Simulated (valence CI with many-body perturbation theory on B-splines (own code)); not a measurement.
**E1 line list for Cf⁶⁵⁺**

Calculated by relativistic CI+MBPT: five valence electrons over a frozen Dirac-Fock core [Ar] 3d10, a basis of 9 s, 9 p, 8 d, 6 f, 3 g, 1 h functions for each j, with the one-electron correlation potential Σ1 (screened to all orders), the two-electron term Σ2, the three-electron term Σ3, Breit, model QED; selected single and double excitations, second order for the rest (own B-spline code, finite nucleus).

The last digits are not significant, and no measured levels were compared; by estimate large intervals hold to a few tenths of a per cent, small ones and those within an open d or f shell to about a per cent. Among the levels kept, up to 520 cm⁻¹ of a level comes from second order outside the variational space, and about a tenth of that is noise between levels of different J, which matters for small intervals.

Lines 151 to 200 of 216 in falling wavelength, among levels below 77.186 Ry, chosen from the strongest by gf and those to the six lowest levels. Wavelengths and rates use the calculated energies. Electric multipoles are in the length gauge, E1 and E2 with the static RPA response of the core. Weak lines are less certain than strong ones. Lines between different terms over intervals too small for the method are left out, as are lines whose strength nearly cancels. Where a level lies close to another of its J and parity, the split of strength between their lines is uncertain. The highest levels of a list are the least certain.

Levels are named by their leading jj configuration (3d3/2^4 stands for four electrons in 3d with j = 3/2), which in mixed levels can hold well under half, so a name can repeat and another be missing. Letters in brackets count levels of one name in rising energy.

```tsv
λ vac (nm)	Upper	Lower	A (s⁻¹)	S (a.u.)
2.500	(4s 4p1/2^2 4p3/2 4d3/2) J=5/2 [a]	(4s^2 4p1/2^2 4d5/2) J=5/2	7.91e+08	3.66e-05
2.496	(4s 4p1/2^2 4p3/2 4d3/2) J=3/2 [a]	(4s^2 4p1/2^2 4d5/2) J=5/2	8.02e+07	2.46e-06
2.459	(4s 4p1/2^2 4p3/2 4d3/2) J=7/2	(4s^2 4p1/2^2 4d5/2) J=5/2	5.65e+10	3.32e-03
2.394	(4s 4p1/2^2 4p3/2 4d3/2) J=3/2 [b]	(4s^2 4p1/2^2 4d5/2) J=5/2	8.33e+09	2.26e-04
2.359	(4s 4p1/2^2 4p3/2 4d3/2) J=5/2 [b]	(4s^2 4p1/2^2 4d5/2) J=5/2	6.05e+09	2.35e-04
2.310	(4s^2 4p3/2^3) J=3/2	(4s^2 4p1/2^2 4d5/2) J=5/2	1.78e+08	4.34e-06
2.145	(4s^2 4p1/2 4d3/2^2) J=5/2	(4s^2 4p1/2^2 4d5/2) J=5/2	1.96e+06	5.74e-08
2.116	(4s 4p1/2 4p3/2^3) J=3/2	(4s^2 4p1/2 4p3/2^2) J=1/2	8.36e+10	1.56e-03
2.085	(4s 4p1/2^2 4p3/2 4d3/2) J=5/2 [a]	(4s^2 4p1/2^2 4d3/2) J=3/2	2.59e+10	6.95e-04
2.082	(4s 4p1/2^2 4p3/2 4d3/2) J=3/2 [a]	(4s^2 4p1/2^2 4d3/2) J=3/2	1.88e+11	3.34e-03
2.082	(4s 4p1/2^2 4p3/2 4d5/2) J=5/2 [a]	(4s^2 4p1/2^2 4d5/2) J=5/2	8.24e+11	2.20e-02
2.080	(4s 4p1/2^2 4p3/2 4d3/2) J=1/2 [a]	(4s^2 4p1/2^2 4d3/2) J=3/2	6.46e+09	5.74e-05
2.079	(4s 4p1/2 4p3/2^3) J=3/2	(4s^2 4p1/2 4p3/2^2) J=5/2	1.33e+11	2.36e-03
2.074	(4s 4p1/2^2 4p3/2^2) J=5/2	(4s^2 4p1/2^2 4p3/2) J=3/2	1.24e+12	3.27e-02
2.057	(4s 4p1/2^2 4p3/2 4d5/2) J=7/2 [a]	(4s^2 4p1/2^2 4d5/2) J=5/2	2.43e+11	8.34e-03
2.053	(4s 4p1/2 4p3/2^3) J=3/2	(4s^2 4p1/2 4p3/2^2) J=3/2	4.05e+12	6.91e-02
2.052	(4s 4p1/2^2 4p3/2 4d5/2) J=3/2 [a]	(4s^2 4p1/2^2 4d5/2) J=5/2	5.28e+11	9.01e-03
2.033	(4s 4p1/2 4p3/2^3) J=5/2	(4s^2 4p1/2 4p3/2^2) J=5/2	4.29e+12	1.07e-01
2.024	(4s^2 4p1/2 4d3/2^2) J=3/2	(4s^2 4p1/2^2 4d5/2) J=5/2	1.68e+10	2.76e-04
2.023	(4s 4p1/2^2 4p3/2 4d5/2) J=7/2 [b]	(4s^2 4p1/2^2 4d5/2) J=5/2	3.88e+12	1.27e-01
2.011	(4s 4p1/2^2 4p3/2 4d3/2) J=3/2 [b]	(4s^2 4p1/2^2 4d3/2) J=3/2	3.01e+12	4.83e-02
2.008	(4s 4p1/2 4p3/2^3) J=5/2	(4s^2 4p1/2 4p3/2^2) J=3/2	1.10e+11	2.64e-03
1.997	(4s 4p1/2^2 4p3/2^2) J=1/2	(4s^2 4p1/2^2 4p3/2) J=3/2	3.06e+12	2.41e-02
1.991	(4s 4p1/2^2 4p3/2^2) J=3/2	(4s^2 4p1/2^2 4p3/2) J=3/2	5.69e+12	8.87e-02
1.987	(4s 4p1/2^2 4p3/2 4d5/2) J=3/2 [b]	(4s^2 4p1/2^2 4d5/2) J=5/2	3.62e+12	5.60e-02
1.986	(4s 4p1/2^2 4p3/2 4d3/2) J=5/2 [b]	(4s^2 4p1/2^2 4d3/2) J=3/2	6.31e+12	1.46e-01
1.984	(4s 4p1/2^2 4p3/2 4d3/2) J=1/2 [b]	(4s^2 4p1/2^2 4d3/2) J=3/2	5.04e+12	3.88e-02
1.975	(4s 4p1/2^2 4p3/2 4d5/2) J=5/2 [b]	(4s^2 4p1/2^2 4d5/2) J=5/2	3.16e+12	7.22e-02
1.952	(4s^2 4p3/2^3) J=3/2	(4s^2 4p1/2^2 4d3/2) J=3/2	6.46e+09	9.49e-05
1.856	(4s^2 4p1/2 4d3/2 4d5/2) J=7/2	(4s^2 4p1/2^2 4d5/2) J=5/2	3.86e+07	9.73e-07
1.849	(4s^2 4p1/2 4d3/2 4d5/2) J=5/2	(4s^2 4p1/2^2 4d5/2) J=5/2	2.80e+11	5.24e-03
1.849	(4s^2 4p1/2 4p3/2 4d3/2) J=5/2 [a]	(4s^2 4p1/2^2 4p3/2) J=3/2	7.48e+09	1.40e-04
1.845	(4s^2 4p1/2 4p3/2 4d3/2) J=3/2 [a]	(4s^2 4p1/2^2 4p3/2) J=3/2	5.46e+11	6.77e-03
1.845	(4s^2 4p1/2 4p3/2 4d3/2) J=1/2 [a]	(4s^2 4p1/2^2 4p3/2) J=3/2	2.84e+09	1.76e-05
1.836	(4s^2 4p1/2 4d3/2 4d5/2) J=3/2 [a]	(4s^2 4p1/2^2 4d5/2) J=5/2	1.07e+11	1.31e-03
1.832	(4s^2 4p1/2 4d3/2^2) J=5/2	(4s^2 4p1/2^2 4d3/2) J=3/2	4.65e+12	8.47e-02
1.788	(4s^2 4p1/2 4p3/2 4f5/2) J=7/2 [a]	(4s^2 4p1/2^2 4d5/2) J=5/2	5.57e+12	1.26e-01
1.788	(4s^2 4p1/2 4p3/2 4f5/2) J=5/2 [a]	(4s^2 4p1/2^2 4d5/2) J=5/2	1.19e+12	2.01e-02
1.786	(4s 4p1/2^2 4p3/2 4d5/2) J=5/2 [a]	(4s^2 4p1/2^2 4d3/2) J=3/2	2.03e+08	3.42e-06
1.785	(4s^2 4p1/2 4p3/2 4f5/2) J=7/2 [b]	(4s^2 4p1/2^2 4d5/2) J=5/2	3.21e+12	7.22e-02
1.780	(4s^2 4p1/2 4p3/2 4f5/2) J=3/2	(4s^2 4p1/2^2 4d5/2) J=5/2	2.50e+11	2.79e-03
1.780	(4s^2 4p1/2 4p3/2 4f5/2) J=5/2 [b]	(4s^2 4p1/2^2 4d5/2) J=5/2	7.61e+12	1.27e-01
1.768	(4s^2 4p1/2 4p3/2 4d3/2) J=5/2 [b]	(4s^2 4p1/2^2 4p3/2) J=3/2	1.20e+13	1.96e-01
1.764	(4s 4p1/2^2 4p3/2 4d5/2) J=3/2 [a]	(4s^2 4p1/2^2 4d3/2) J=3/2	6.30e+11	6.82e-03
1.761	(4s^2 4p1/2 4d3/2^2) J=1/2	(4s^2 4p1/2^2 4d3/2) J=3/2	1.12e+13	6.05e-02
1.759	(4s^2 4p1/2 4p3/2 4d3/2) J=3/2 [b]	(4s^2 4p1/2^2 4p3/2) J=3/2	1.72e+13	1.85e-01
1.758	(4s^2 4p1/2 4d3/2 4d5/2) J=3/2 [b]	(4s^2 4p1/2^2 4d5/2) J=5/2	1.12e+13	1.20e-01
1.757	(4s^2 4p1/2 4p3/2 4d3/2) J=1/2 [b]	(4s^2 4p1/2^2 4p3/2) J=3/2	1.36e+13	7.30e-02
1.743	(4s^2 4p1/2 4d3/2^2) J=3/2	(4s^2 4p1/2^2 4d3/2) J=3/2	2.08e+13	2.17e-01
1.724	(4s 4p1/2^2 4p3/2 4d5/2) J=1/2	(4s^2 4p1/2^2 4d3/2) J=3/2	4.51e+10	2.28e-04
```

Timing: the run behind this took 3.5 min (wall time) on one thread of Arm Neoverse V2. The host was shared with other jobs.
